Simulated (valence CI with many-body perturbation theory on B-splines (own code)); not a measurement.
Which ion has this spectrum?

A relativistic CI+MBPT calculation for an atom or ion with 14 electrons gives these levels (× 10³ cm⁻¹):

```
J  Parity      E     g
0    even   0.00      
1    even  24057  1.47
2    even  24160  1.13
2     odd  26724  1.45
1     odd  27010  1.03
2     odd  27064  0.75
1     odd  27829  0.90
1    even  29809  0.46
2    even  29922  1.07
2     odd  31744  1.26
3     odd  31785  1.08
3    even  34422  1.30
2    even  34638  1.03
2    even  48367  1.30
```

The energies are calculated, and their last digits are not significant.

(1) Which is it?
A. Cn98+
B. Mt95+
C. Fl100+
D. Rg97+

Results:

(1) A. Cn98+, ground level (3s^2 3p1/2^2) J=0.

Run time: the calculation behind this needed 2.2 min of wall time on one thread of Arm Neoverse V2. The host was shared with other jobs, which can slow a run.
